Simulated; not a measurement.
Reactions of CH5ClOSSi, SMILES `O[SiH](S)CCl`.

Computed with an electronic-structure code on PBE0-D4/def2-TZVP structures; ΔE is electronic, products minus reactants. CCSD(T)/CBS is the MP2 limit (def2-TZVPP, def2-QZVPP) plus CCSD(T) − MP2 in def2-TZVPP, frozen cores. This one scheme is used for every species. Functionals use def2-TZVPP. For Ge outer-core shells are correlated without core-valence functions, which leaves a few kJ/mol of doubt a bond. Scalar relativity is left out up to krypton. One conformer a species, not always the lowest.

| reaction | CCSD(T)/CBS(def2) (kJ/mol) |
| --- | --- |
| `O[SiH](S)CCl` + H₂O → `O[SiH](O)S` + `CCl` | -106 |
| `O[SiH](S)CCl` + H₂O → `OC[SiH](O)S` + HCl | ? |
| `O[SiH](S)CCl` + `C[O][Zn][OH]` → `CO[SiH](O)S` + `[OH][Zn][CH2]Cl` | -69 |
| `O[SiH](S)CCl` + `FC#C[CH2][GeH3]` → `O[SiH](S)[GeH3]` + `FC#CCCCl` | 15 |
| `O[SiH](S)CCl` + HCl → `O[SiH](Cl)CCl` + H₂S | -42 |
| `O[SiH](S)CCl` + CH₄ → `C[SiH](S)CCl` + H₂O | 100 |
| `O[SiH](S)CCl` + SiH₄ → `O[SiH]([SiH3])CCl` + H₂S | 76 |
| `O[SiH](S)CCl` + H₂ → `C[SiH](O)S` + HCl | -97 |
| `O[SiH](S)CCl` + NH₃ → `N[SiH](S)CCl` + H₂O | ? |
| `O[SiH](S)CCl` + `CB(N)[SiH2]O` → `O[SiH2][SiH](O)S` + `CB(N)CCl` | ? |

**Question.** Fill in the missing values. (Best estimate.)

**Answer.** The calculation gave: `O[SiH](S)CCl` + H₂O → `OC[SiH](O)S` + HCl: +43.8 kJ/mol; `O[SiH](S)CCl` + NH₃ → `N[SiH](S)CCl` + H₂O: +38.7 kJ/mol; `O[SiH](S)CCl` + `CB(N)[SiH2]O` → `O[SiH2][SiH](O)S` + `CB(N)CCl`: -18.1 kJ/mol.

Largest T1 diagnostic: 0.017, for `C[O][Zn][OH]`.

Wall times of runs on species here (2 to 13 atoms): PBE0-D4/def2-TZVPP single point (25 runs), 0.05 to 6 s each; PBE0-D4/def2-TZVP vibrational analysis (13 runs), 0.15 s to 3 min each; MP2/def2-QZVPP single point (15 runs), 18 to 32 s each; CCSD(T)/def2-TZVPP single point (23 runs), 0.1 s to 4.3 min each. They ran on 2 to 4 threads of various AMD EPYC, Arm Neoverse and Intel Xeon processors (where recorded). Some hosts were shared, and the program was a development build.
